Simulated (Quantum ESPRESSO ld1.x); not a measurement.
Species: Md67+. Configuration: [Ar] 3d10 4s2 4p4 (the NIST ground configuration).

Calculated with ld1.x of Quantum ESPRESSO 7.5: Dirac Kohn-Sham, relativistic LDA (MacDonald-Vosko exchange, VWN5 correlation), spin-unpolarised, spherical densities, point nucleus; open shells fill j = l - 1/2 first.

Energy parts (hartree):
| part | energy |
|---|---|
| total | -31755.08 |
| kinetic | 42412.89 |
| electron-nucleus | -78880.97 |
| Hartree | 4997.00 |
| exchange-correlation | -284.00 |

Orbitals (lengths in bohr, moments of r in powers of bohr):
| orbital | occ. | eigenvalue (hartree) | <r^4> | small-component weight |
|---|---|---|---|---|
| 1s1/2 | 2 | -5487.9629 | 1.184e-07 | 1.59e-01 |
| 2s1/2 | 2 | -1190.5413 | 0.00001515 | 3.82e-02 |
| 2p1/2 | 2 | -1156.3981 | 8.424e-06 | 3.83e-02 |
| 2p3/2 | 4 | -932.9864 | 0.00001880 | 3.10e-02 |
| 3s1/2 | 2 | -418.6586 | 0.0005048 | 1.37e-02 |
| 3p1/2 | 2 | -403.9220 | 0.0004178 | 1.36e-02 |
| 3p3/2 | 4 | -349.0603 | 0.0007258 | 1.16e-02 |
| 3d3/2 | 4 | -327.9837 | 0.0004358 | 1.14e-02 |
| 3d5/2 | 6 | -317.2907 | 0.0005062 | 1.09e-02 |
| 4s1/2 | 2 | -203.7844 | 0.007005 | 6.30e-03 |
| 4p1/2 | 2 | -197.2381 | 0.006638 | 6.20e-03 |
| 4p3/2 | 2 | -178.0519 | 0.009935 | 5.53e-03 |

The highest occupied level is 4p3/2 at -4845.0 eV. The density falls to 0.001 e/bohr^3 at r = 0.69 bohr. Summed over all electrons, <r^2> = 0.7925 bohr^2, which gives a Langevin (diamagnetic) susceptibility term of -0.628 x 10^-6 cm^3/mol.

Run on one thread of a shared host, so times are rough (Intel(R) Xeon(R) Processor @ 2.60GHz): 0.7 s of CPU time, 0.73 s wall, 23 iterations on 2153 mesh points.
